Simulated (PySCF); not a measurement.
Species: C6H6O3.
SMILES with atom numbers: `[CH3:1][O:2][C:3](=[O:4])[c:5]1[cH:6][cH:7][cH:8][o:9]1` (hydrogens: H10, H11, H12 on C1; H13 on C6; H14 on C7; H15 on C8)

The same species was optimised twice, with GFN2-xTB and with PBE0-D3(BJ)/def2-SVP (PySCF), and the same property calculations (PySCF, gas phase) were run on both structures.

```
     coordinate  GFN2-xTB  PBE0-D3(BJ)/def2-SVP  change
      C6–C7 (Å)     1.408                 1.422  +0.014
      C8–O9 (Å)     1.333                 1.340  +0.007
      C5–C6 (Å)     1.375                 1.370  -0.005
      O2–C3 (Å)     1.340                 1.335  -0.005
      C1–O2 (Å)     1.419                 1.415  -0.004
      C7–C8 (Å)     1.366                 1.368  +0.002
      C5–O9 (Å)     1.351                 1.352  +0.001
      C3=O4 (Å)     1.207                 1.206  -0.001
      C3–C5 (Å)     1.465                 1.465   0.000
   O4–C3–C5 (°)     124.0                 123.2    -0.8
   O2–C3–C5 (°)     112.0                 112.5    +0.5
   C3–C5–O9 (°)     120.9                 120.4    -0.5
   C1–O2–C3 (°)     115.9                 115.5    -0.4
   O2–C3–O4 (°)     124.0                 124.3    +0.3
   C7–C8–O9 (°)     111.1                 110.8    -0.3
   C6–C5–O9 (°)     109.9                 110.2    +0.3
   C3–C5–C6 (°)     129.2                 129.4    +0.2
C1–O2–C3–O4 (°)         0                    -1      -1
O2–C3–C5–C6 (°)       180                  -179      +1
```

Rotational constants: A = 4583, B = 1096, C = 889.4 MHz (GFN2-xTB) against A = 4587, B = 1095, C = 889.0 MHz (PBE0-D3(BJ)/def2-SVP). Atoms that the bonding makes alike are paired by their places after alignment.

On the GFN2-xTB structure: HOMO (eV) -7.09 [PBE0/pcSseg-1]; LUMO (eV) -1.21 [PBE0/pcSseg-1]; dipole (D) 1.85 [PBE0/pcSseg-1]; GIAO shielding of C1 (ppm) 133.5 [PBE0/pcSseg-1]; GIAO shielding of O2 (ppm) 155.3 [PBE0/pcSseg-1]; GIAO shielding of C3 (ppm) 21.6 [PBE0/pcSseg-1]; GIAO shielding of O4 (ppm) -66.9 [PBE0/pcSseg-1]; GIAO shielding of C5 (ppm) 35.1 [PBE0/pcSseg-1]; GIAO shielding of C6 (ppm) 59.2 [PBE0/pcSseg-1]; GIAO shielding of C7 (ppm) 68.2 [PBE0/pcSseg-1]; GIAO shielding of C8 (ppm) 36.3 [PBE0/pcSseg-1].

Q: What do these properties become on the PBE0-D3(BJ)/def2-SVP structure?

A: 
```json
{"property": "HOMO (eV)", "level": "PBE0/pcSseg-1", "on GFN2-xTB": "-7.09", "on PBE0-D3(BJ)/def2-SVP": "-7.11", "change": "-0.02"}
{"property": "LUMO (eV)", "level": "PBE0/pcSseg-1", "on GFN2-xTB": "-1.21", "on PBE0-D3(BJ)/def2-SVP": "-1.19", "change": "+0.02"}
{"property": "dipole (D)", "level": "PBE0/pcSseg-1", "on GFN2-xTB": "1.85", "on PBE0-D3(BJ)/def2-SVP": "1.80", "change": "-0.05"}
{"property": "energy, GFN2-xTB geometry as zero (kcal/mol)", "level": "PBE0/pcSseg-1", "on GFN2-xTB": "0.0", "on PBE0-D3(BJ)/def2-SVP": "-0.3", "change": "-0.3"}
{"property": "GIAO shielding of C1 (ppm)", "level": "PBE0/pcSseg-1", "on GFN2-xTB": "133.5", "on PBE0-D3(BJ)/def2-SVP": "132.7", "change": "-0.8"}
{"property": "GIAO shielding of O2 (ppm)", "level": "PBE0/pcSseg-1", "on GFN2-xTB": "155.3", "on PBE0-D3(BJ)/def2-SVP": "157.0", "change": "+1.7"}
{"property": "GIAO shielding of C3 (ppm)", "level": "PBE0/pcSseg-1", "on GFN2-xTB": "21.6", "on PBE0-D3(BJ)/def2-SVP": "21.9", "change": "+0.3"}
{"property": "GIAO shielding of O4 (ppm)", "level": "PBE0/pcSseg-1", "on GFN2-xTB": "-66.9", "on PBE0-D3(BJ)/def2-SVP": "-68.0", "change": "-1.1"}
{"property": "GIAO shielding of C5 (ppm)", "level": "PBE0/pcSseg-1", "on GFN2-xTB": "35.1", "on PBE0-D3(BJ)/def2-SVP": "35.1", "change": "0.0"}
{"property": "GIAO shielding of C6 (ppm)", "level": "PBE0/pcSseg-1", "on GFN2-xTB": "59.2", "on PBE0-D3(BJ)/def2-SVP": "58.9", "change": "-0.3"}
{"property": "GIAO shielding of C7 (ppm)", "level": "PBE0/pcSseg-1", "on GFN2-xTB": "68.2", "on PBE0-D3(BJ)/def2-SVP": "67.1", "change": "-1.1"}
{"property": "GIAO shielding of C8 (ppm)", "level": "PBE0/pcSseg-1", "on GFN2-xTB": "36.3", "on PBE0-D3(BJ)/def2-SVP": "35.1", "change": "-1.2"}
```

The heavy atoms differ by 0.012 Å rms after alignment. Among bonds between heavy atoms C6–C7 changes most (+0.014 Å). Changes are differences of the printed values. Neither structure is proved a minimum here.

Conformer computed: `[CH3:1][O:2][C:3](=[O:4])[c:5]1[cH:6][cH:7][cH:8][o:9]1`: C1–O2–C3–O4 -1°, O2–C3–C5–C6 -179°.

Wall-clock times with 15 atoms in the input: PBE0/pcSseg-1 NMR shielding (2 runs), 19 to 24 s each; PBE0-D3(BJ)/def2-SVP geometry optimisation, 1.7 min. They ran on one thread (processor not recorded). The times give a sense of scale, and aren't a controlled comparison.
